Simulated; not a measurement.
B V, configuration 1s1.

Method: scalar-relativistic Kohn-Sham, PBE, spin-polarised, spherical densities, finite nucleus; open shells are filled with parallel spins first; Fermi nuclear charge, rms radius 2.406 fm; computed with a radial shooting solver on a logarithmic mesh with Libxc functionals.

Energy parts (eV):
| part | energy |
|---|---|
| total | -339.555 |
| kinetic | 339.612 |
| electron-nucleus | -679.847 |
| Hartree | 42.369 |
| exchange-correlation | -41.689 |

Orbitals (lengths in bohr, moments of r in powers of bohr):
orbital  occ.  eigenvalue (eV)  <1/r>
1s up       1        -308.6770  4.997

The highest occupied level is 1s up at -308.68 eV. Summed over all electrons, <r^2> = 0.1218 bohr^2, which gives a Langevin (diamagnetic) susceptibility term of -0.0965 x 10^-6 cm^3/mol. For comparison, the ionisation energy in NIST's Atomic Spectra Database is 340.23 eV (theoretical). In exact Kohn-Sham theory the highest level is minus the ionisation energy, but local and semilocal functionals leave it too shallow, through self-interaction and a potential that decays too fast; potentials with the right tail come closer. The spin density at the nucleus is 40.57 e/bohr^3 (1s 40.57). The density falls to 0.001 e/bohr^3 at r = 1.07 bohr. Spin moment in Bohr magnetons: 1.

The run behind this took 0.02 s on one thread (processor not recorded).
